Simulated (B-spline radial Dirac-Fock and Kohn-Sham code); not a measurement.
# M4 emission of Rf

System: atomic rutherfordium in the configuration [Rn] 5f14 6d2 7s2 (predicted ground configuration).

The run's input, task.json:

```json
{"items": [{
  "Z": 104,
  "q": 0,
  "cfg": [[1, 0, 2], [2, 0, 2], [2, 1, 6], [3, 0, 2], [3, 1, 6], [3, 2, 10], [4, 0, 2], [4, 1, 6], [4, 2, 10], [4, 3, 14], [5, 0, 2], [5, 1, 6], [5, 2, 10], [5, 3, 14], [6, 0, 2], [6, 1, 6], [6, 2, 2], [7, 0, 2]],
  "A": 267,
  "rrms": 5.9532,
  "do": ["binding", "quiet", "decay"],
  "holes": ["K", "L1", "L2", "L3", "M1", "M2", "M3", "M4", "M5", "N1", "N2", "N3", "N4", "N5", "N6", "N7"]
}]}
```

Command: `python xray_run.py task.json out`

These are calculated numbers from a radial atomic solver; the model is independent-particle rates on relativistic LDA orbitals of the hole state (multipoles up to L = 3, Coulomb Auger matrix elements, transition energies from Dirac-Fock).

```
 line  multipole  energy (eV)  width (meV)  share (%)
  Mζ2         E1       3275.8         16.3       3.94
M4-N3         E1       3749.1         1.18      0.284
   Mβ         E1       4613.2          347       83.7
M4-O2         E1       4875.0         4.11      0.992
M4-O3         E1       4999.4        0.300     0.0724
M4-P2         E1       5278.1        0.727      0.175
M4-O6         E1       5310.2         44.9       10.8
```

The listed lines hold 99.9 % of the radiative rate. The radiative width is 0.415 eV in the length form and 0.418 eV in the velocity form; the two differ because the transition energies are not eigenvalue differences of the potential that gave the orbitals.
